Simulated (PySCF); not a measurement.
(Me)3Zr-NH-SiH3, C3H13NSiZr (singlet state).
Cartesian coordinates in Å at the PBE0-D3(BJ)/def2-SVP level; atoms count from 1:
```
atom  x, y, z in Å
Zr1   -0.380   -0.309   -0.137
C2     1.313   -1.226   -1.245
C3    -2.293   -1.012   -1.022
C4    -0.230   -1.027    1.960
N5    -0.198    1.723   -0.186
Si6    1.236    2.523    0.395
H7     2.217   -1.297   -0.612
H8     1.593   -0.666   -2.155
H9     1.046   -2.254   -1.556
H10   -2.423   -0.663   -2.063
H11   -3.171   -0.668   -0.444
H12   -2.331   -2.118   -1.042
H13   -0.753   -1.996    2.069
H14    0.829   -1.194    2.233
H15   -0.654   -0.332    2.706
H16   -0.925    2.332   -0.564
H17    1.978    3.264   -0.674
H18    0.964    3.485    1.509
H19    2.119    1.428    0.912
```

The closed-shell ground state was solved at several levels (PySCF, density fitting, gas phase). Atoms past krypton carry effective core potentials; spin–orbit coupling is left out.

```csv
level,basis functions,HOMO (eV),LUMO (eV),gap (eV),dipole (D)
wB97X-D/pcSseg-1 (def2-TZVP on Zr),197,-9.16,0.76,9.92,1.18
PBE0/pcSseg-1 (def2-TZVP on Zr),197,-7.25,-1.01,6.24,1.16
```

Q: What might wB97X-D/def2-SVPD (242 basis functions) give for the same quantities?

A: HOMO -9.15 eV, LUMO 0.80 eV, gap 9.95 eV, dipole 1.17 D.

Q: Over all these levels, which gives the widest orbital gap and which the narrowest?

A: wB97X-D/def2-SVPD (range-separated hybrid) has the widest, 9.95 eV, and PBE0/pcSseg-1 (def2-TZVP on Zr) (global hybrid, 25 % exact exchange) the narrowest, 6.24 eV. Functional and basis both differ between the two, so the spread mixes both effects.

Q: How far do the dipole and the HOMO energy spread over the levels?

A: The dipole runs from 1.16 to 1.18 D (mean 1.17 D) and the HOMO from -9.16 to -7.25 eV.

Wall times with 19 atoms in the input: wB97X-D/pcSseg-1 Zr:def2-TZVP NMR shielding, 42 s; PBE0/pcSseg-1 Zr:def2-TZVP NMR shielding, 46 s; TDDFT wB97X-D/def2-SVPD, 81 s. They ran on one thread of Arm Neoverse V1. This isn't a like-for-like benchmark. The hosts were shared with other jobs.
